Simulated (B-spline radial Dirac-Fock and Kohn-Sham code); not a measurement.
Energy-loss ionisation edge N2 (4p1/2) of U

System: atomic uranium, [Rn] 5f3 6d1 7s2. Calculated with a radial finite-basis atomic code, using the first Born approximation with generalised oscillator strengths from a Dirac-Hartree-Slater potential (longitudinal and transverse terms; continuum final states only, so no white lines or fine structure). The edge is taken at 1271.0 eV (tabulated value).

Edge shape dσ/dE in barn per eV:

```csv
E − edge (eV),"60 kV, 10 mrad","100 kV, 10 mrad","300 kV, 20 mrad"
1,0.125,0.163,0.320
3,0.124,0.162,0.318
6,0.124,0.162,0.321
10,0.126,0.164,0.326
15,0.126,0.165,0.330
20,0.126,0.164,0.331
30,0.123,0.161,0.328
40,0.120,0.157,0.325
50,0.117,0.154,0.321
65,0.114,0.151,0.318
80,0.111,0.147,0.315
100,0.107,0.142,0.311
125,0.102,0.136,0.305
150,0.0971,0.131,0.298
200,0.0882,0.120,0.283
250,0.0801,0.110,0.267
300,0.0728,0.101,0.252
```

For the first setting the maximum lies 15 eV above the edge. The intensity 300 eV above the edge is 58 % of the maximum.
